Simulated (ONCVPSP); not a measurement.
Hardness and transferability of assorted potentials

Generated with ld1.x 7.5 (TM, RRKJ, ultrasoft, PAW), atompaw 4.2 or ONCVPSP 4.0.1. The cutoff is in Ry: for ld1.x and atompaw files where the sum of valence levels is converged to 10 mRy in a Bessel basis, for ONCV files where the hardest occupied wave has 1 mHa per electron of residual kinetic energy. The error is the largest all-electron minus pseudo excitation energy over each file’s own four to seven test configurations (ionisations up to +4, promotions, holes and added fractions of an electron), all of which were solved. The labels leave out finer settings (local radius, basis sizes, second energies), which also bear on the numbers. Spin-polarised tests are not counted. The rows are a selection from randomly drawn settings: files with unsolved tests, undetermined cutoffs or missed reference levels are left out.

A true bound ghost makes a file unfit for plane-wave use even where its test errors are small: the radial tests pick states by their node count and pass the ghost by.

| element | potential | cutoff (Ry) | largest error (meV) | bound ghosts |
| --- | --- | --- | --- | --- |
| C | ONCV, LDA (Perdew-Zunger), scalar-relativistic, rc 1.15/0.90 (sp), local smoothed, core correction no, reference 2s2, qcut 6/10.4, projectors 2/3 | 40 | +106 | p |
| Sc | ONCV, PBEsol, fully relativistic, rc 1.50/1.35/2.30 (spd), local smoothed, core correction yes, reference 3s2 3p6 3d1, qcut 10.2/9.7/5.5, projectors 2/3/1 | 57 | +365 | none |
| Mo | ONCV, PBE, scalar-relativistic, rc 1.90/1.55/2.50 (spd), local smoothed, core correction yes, reference 4s2 4p6 4d4, qcut 5.5/11/5.3, projectors 2/3/2 | 67 | +47 | d |
| Re | ONCV, PBE, scalar-relativistic, rc 1.95/1.60/2.25/0.75 (spdf), local f, core correction yes, reference 4f13 5s2 5p6 5d6 6s2, qcut 7.2/8.2/8.5/18.8, projectors 2/2/2/0 | 769 | -376 | s, p |
| Cm | ONCV, PBE, scalar-relativistic, rc 2.25/2.15/3.10/1.00 (spdf), local smoothed, core correction yes, reference 5f7 6s2 6p6 6d1 7s1.5, qcut 5.2/3.3/6.2/11, projectors 2/2/1/2 | 312 | -10 | s, p, d, f |
| Es | ONCV, PBE, scalar-relativistic, rc 2.10/1.75/2.20/1.50 (spdf), local f, core correction no, reference 5f11 6s2 6p6 7s0.5, qcut 6.1/5.1/3.6/12.5, projectors 2/2/3/0 | 115 | -47 | s, p |

Q: Fill in the row for Hf: ONCV, PBE, scalar-relativistic, rc 1.25/2.00/2.70 (spd), local smoothed, core correction yes, reference 5s2 5p6 5d2, qcut 6.6/6.9/5.9, projectors 3/3/2.

A: cutoff 57 Ry, largest error -29 meV, bound ghosts: d.

Q: Fill in the row for Te: ONCV, LDA (Perdew-Wang 92), scalar-relativistic, rc 1.40/1.45/0.90 (spd), local smoothed, core correction yes, reference 4s2 4p6 4d10 5s2 5p4, qcut 9.5/12/12.7, projectors 2/2/1.

A: cutoff 113 Ry, largest error -24 meV, bound ghosts: none.

Time and hardware: 8 timed runs behind this took 2.9 to 8.2 s of wall time each (median 6.1 s), on one thread (processor not recorded).
